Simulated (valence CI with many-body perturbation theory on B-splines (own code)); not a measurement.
# Mt27+: calculated level list

Method: valence CI with perturbative core correlation (CI+MBPT): four valence electrons over a frozen Dirac-Fock core [Xe] 4f14 5d10, a basis of 7 s, 7 p, 7 d, 7 f, 4 g, 2 h functions for each j, with the one-electron correlation potential Σ1, the two-electron term Σ2, the three-electron term Σ3, Breit, model QED; selected CI, second order for the rest, scaled by the run's own slope (own B-spline code, finite nucleus).

No measured spectrum was set against this ion. As an estimate, large intervals hold to a few tenths of a per cent, small ones and those within an open d or f shell to about a per cent. The start configuration was taken from a lighter ion of the sequence.

Levels 91 to 135 of 193, with energies above the lowest level, (5f5/2^3 6s) J=4. "Leading %" is the weight of the configuration and term that name the level; weights of strongly mixed levels are sums over their largest components and can fall short. In the jj column 3d3/2^4 stands for four electrons in 3d with j = 3/2. Lifetimes count E1, E2, E3, M1 and M2 decay at the calculated energies, and are blank where another channel may lead or the interval is too uncertain; long ones can be off by a factor of two.

```
No.  Configuration  Term   J  E (eV)  Leading %  Second component  Lifetime                Leading jj
 91         5f3 6s   3S°   1  17.602         36   31 % 5f3 6s 3D°   25.8 μs   5f5/2 5f7/2^2 6s (96 %)
 92            5f4    3F   3  17.909         38       36 % 5f4 3D   17.0 μs    5f5/2^2 5f7/2^2 (78 %)
 93            5f4    3I   7  17.931         43       31 % 5f4 1K   72.6 μs    5f5/2^2 5f7/2^2 (94 %)
 94         5f3 6s   3P°   0  18.016         68   31 % 5f3 6s 5D°   11.6 μs  5f5/2 5f7/2^2 6s (100 %)
 95         5f3 6s   3F°   3  18.024         40   34 % 5f3 6s 3D°   23.5 μs   5f5/2 5f7/2^2 6s (88 %)
 96         5f3 6s   1H°   5  18.090         35   20 % 5f3 6s 3H°   14.7 μs   5f5/2 5f7/2^2 6s (78 %)
 97            5f4    3H   6  18.138         32       26 % 5f4 1I   56.3 μs    5f5/2^2 5f7/2^2 (75 %)
 98            5f4    3H   4  18.180         27       23 % 5f4 3G   20.0 μs    5f5/2^2 5f7/2^2 (62 %)
 99         5f3 6s   3I°   6  18.218         35   31 % 5f3 6s 5G°   36.3 μs   5f5/2 5f7/2^2 6s (92 %)
100            5f4    3H   4  18.797         34       22 % 5f4 5D   7.41 μs    5f5/2^2 5f7/2^2 (86 %)
101            5f4    3M  10  18.818         53       46 % 5f4 1N   18.9 ms    5f5/2^2 5f7/2^2 (94 %)
102         5f3 6s   1D°   2  18.824         42   24 % 5f3 6s 3D°   6.73 μs   5f5/2 5f7/2^2 6s (93 %)
103         5f3 6s   3G°   4  18.937         35   32 % 5f3 6s 3H°   17.7 μs   5f5/2 5f7/2^2 6s (92 %)
104            5f4    3K   6  18.950         24       21 % 5f4 5G   8.75 μs    5f5/2^2 5f7/2^2 (74 %)
105         5f3 6s   3D°   3  18.967         44   23 % 5f3 6s 3G°   6.18 μs   5f5/2^2 5f7/2 6s (63 %)
106         5f3 6s   3D°   1  18.985         26   24 % 5f3 6s 1P°   7.88 μs   5f5/2 5f7/2^2 6s (97 %)
107         5f3 6s   3I°   7  19.034         84    8 % 5f3 6s 1K°   29.8 μs   5f5/2 5f7/2^2 6s (99 %)
108         5f3 6s   3L°   9  19.338        100                      191 μs  5f5/2 5f7/2^2 6s (100 %)
109         5f3 6s   3D°   2  19.361         35   34 % 5f3 6s 5D°   8.86 μs   5f5/2 5f7/2^2 6s (96 %)
110        5f2 6s2    3F   4  19.489         36   26 % 5f2 6s2 1G   8.74 μs       5f7/2^2 6s^2 (64 %)
111            5f4    3I   5  19.554         41       20 % 5f4 1H   4.34 μs    5f5/2^2 5f7/2^2 (64 %)
112            5f4    3H   5  19.669         50       20 % 5f4 3G   17.9 μs    5f5/2^2 5f7/2^2 (86 %)
113         5f3 6s   3G°   5  19.756         37   31 % 5f3 6s 3I°   13.3 μs   5f5/2 5f7/2^2 6s (97 %)
114            5f4    3G   3  19.895         40       28 % 5f4 3F   4.07 μs    5f5/2^2 5f7/2^2 (86 %)
115        5f2 6s2    3H   6  19.942         37   33 % 5f2 6s2 1I   7.33 μs       5f7/2^2 6s^2 (60 %)
116            5f4    3F   2  19.975         32       27 % 5f4 5D   4.13 μs    5f5/2^2 5f7/2^2 (78 %)
117         5f3 6s   1I°   6  20.019         63   21 % 5f3 6s 3I°   22.2 μs   5f5/2 5f7/2^2 6s (93 %)
118            5f4    3G   4  20.061         44       19 % 5f4 3H   5.00 μs    5f5/2^2 5f7/2^2 (72 %)
119            5f4    3F   3  20.184         31       29 % 5f4 5D   10.3 μs    5f5/2^2 5f7/2^2 (77 %)
120         5f3 6s   3F°   3  20.337         41   19 % 5f3 6s 5D°   10.2 μs   5f5/2 5f7/2^2 6s (93 %)
121         5f3 6s   3D°   1  20.379         75   12 % 5f3 6s 3P°   2.96 μs   5f5/2 5f7/2^2 6s (92 %)
122         5f3 6s   1L°   8  20.397         52   41 % 5f3 6s 3L°   51.6 μs   5f5/2 5f7/2^2 6s (92 %)
123            5f4    3K   7  20.413         57       28 % 5f4 5I   36.2 μs      5f5/2 5f7/2^3 (83 %)
124            5f4    1L   8  20.678         42       41 % 5f4 3K   27.6 μs    5f5/2^2 5f7/2^2 (86 %)
125         5f3 6s   3F°   2  20.812         42   41 % 5f3 6s 3D°   3.29 μs   5f5/2 5f7/2^2 6s (93 %)
126            5f4    5D   0  20.825         49       25 % 5f4 3P   15.4 μs    5f5/2^2 5f7/2^2 (87 %)
127            5f4    3K   7  21.190         58       34 % 5f4 3I   10.0 μs    5f5/2^2 5f7/2^2 (89 %)
128            5f4    5I   8  21.258         36       32 % 5f4 1L   37.6 μs      5f5/2 5f7/2^3 (74 %)
129         5f3 6s   3G°   4  21.451         43   36 % 5f3 6s 3F°   8.66 μs   5f5/2 5f7/2^2 6s (62 %)
130         5f3 6s   3G°   5  21.830         76    8 % 5f3 6s 1H°   7.72 μs   5f5/2 5f7/2^2 6s (69 %)
131            5f4    3F   3  21.877         42       25 % 5f4 3D   10.5 μs    5f5/2^2 5f7/2^2 (76 %)
132            5f4    3H   5  21.988         44       31 % 5f4 3G   2.74 μs    5f5/2^2 5f7/2^2 (75 %)
133            5f4    1I   6  22.189         35       28 % 5f4 3H   12.6 μs    5f5/2^2 5f7/2^2 (78 %)
134        5f2 6s2    1D   2  22.257         34   31 % 5f2 6s2 3P   7.56 μs       5f7/2^2 6s^2 (70 %)
135         5f3 6s   3G°   3  22.296         39   26 % 5f3 6s 3D°   4.02 μs   5f5/2 5f7/2^2 6s (79 %)
```

Where two levels of one J and parity lie close, their mixing, g and order are uncertain.

Cost: the run behind this needed 4.1 min of wall time on one thread of Intel Xeon at 2.3 GHz. The host was shared with other jobs, which can slow a run.
